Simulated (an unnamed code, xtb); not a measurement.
**C5H4ClFN2: which of two isomers lies lower**

Structure I: `Cc1nc(F)ncc1Cl`, a singlet. Structure II: `Cc1ncnc(F)c1Cl`, a singlet. Both are isolated molecules in the gas phase, relaxed with PBE-D3(BJ)/def2-SVP.

Quicker runs give these differences E(II) − E(I): GFN2-xTB +0.149 eV; HF/STO-3G +0.110 eV (at GFN2-xTB geometries); r2SCAN-D4/def2-SVP +0.128 eV (at GFN2-xTB geometries).

Task: Estimate E(II) − E(I) at the level CCSD(T)/def2-SVP + ΔMP2/def2-TZVPP.

Result: Calculated at CCSD(T)/def2-SVP + ΔMP2/def2-TZVPP: E(II) − E(I) = +0.108 eV, so structure I lies lower.

How the difference moves with the method:

| level | geometry | E(II) − E(I) (eV) | departure from the last row (eV) | job, with rough time for the two |
| --- | --- | --- | --- | --- |
| GFN2-xTB | GFN2-xTB | +0.149 | +0.042 | optimisation |
| HF/STO-3G | GFN2-xTB | +0.110 | +0.002 | single point, 0.52 s |
| r2SCAN-D4/def2-SVP | GFN2-xTB | +0.128 | +0.021 | single point, 5 s |
| PBE-D3(BJ)/def2-SVP | PBE-D3(BJ)/def2-SVP | +0.115 | +0.008 | optimisation, 20 s |
| HF/def2-SVP | PBE-D3(BJ)/def2-SVP | +0.163 | +0.055 | part of the CCSD(T) run |
| MP2/def2-SVP | PBE-D3(BJ)/def2-SVP | +0.124 | +0.017 | part of the CCSD(T) run |
| CCSD(T)/def2-SVP | PBE-D3(BJ)/def2-SVP | +0.120 | +0.013 | single point |
| CCSD(T)/def2-SVP + ΔMP2/def2-TZVPP | PBE-D3(BJ)/def2-SVP | +0.108 |  | single point, 2.1 min |

As drawn, both hold the same kinds of bond in the same numbers.

None of the levels shown reverses the order. The largest departure from CCSD(T)/def2-SVP + ΔMP2/def2-TZVPP is that of HF/def2-SVP, 0.055 eV. The last row adds to CCSD(T) the change of the MP2 difference between the two basis sets, here −0.013 eV.

With thermal terms from frequencies at re-optimised GFN2-xTB minima (ideal gas, soft modes damped towards free rotors, one conformer each, 298.15 K, 1 atm): on the last row, ΔE + ΔZPE = +0.106, ΔH = +0.108, ΔG = +0.104 eV.

The correlated steps freeze 13 core orbitals. Programs: unnamed code, xtb 6.7.1; the last row on 4 threads of Arm Neoverse V1 on a shared host.

Wall time of the runs with 13 atoms in the input: unnamed code (10 runs), 0.26 to 52 s each. They ran on 4 threads of Arm Neoverse V1. The times give a sense of scale. The machines were shared, and the unnamed code was a development build.
